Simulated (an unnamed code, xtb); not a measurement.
One start relaxed at several levels (xtb for GFN2-xTB, else the unnamed code in def2-TZVP; correlated levels with the program's default frozen cores; the unnamed code runs restricted): ammonium (intended: SMILES [NH4+]), every atom displaced at random, sigma 0.40 A.

```xyz
5

N     -0.2260    -0.4445     0.2992
H     -0.0732    -1.7270    -0.1091
H     -1.0382     0.7480    -0.2610
H      0.6733     0.9817     0.7549
H      0.6643     0.4418    -0.6839
```
Charge +1, spin multiplicity 1.

Bonds are judged by distance (1.2 times the sum of covalent radii, 1.32 for bridging hydrogen, 1.5 where pieces are held stiffly; atoms across a flat four-ring of two O, N, S or halogen bridges, and doubly bridged s-block atoms, are not joined).

```tsv
level	first stationary point	lowering from it (kcal/mol)	final structure	point group	N–H bonds (Å)	lowest mode (cm⁻¹)	rough cost (core-s, shared machine)
GFN2-xTB	minimum	0.0	same bonds	Td	1.030	1339	-
HF	minimum	0.0	same bonds	Td	1.011	1601	9
MP2	minimum	0.0	same bonds	Td	1.024	1492	20
CCSD(T)	minimum	0.0	same bonds	Td	1.026	1496	80
```
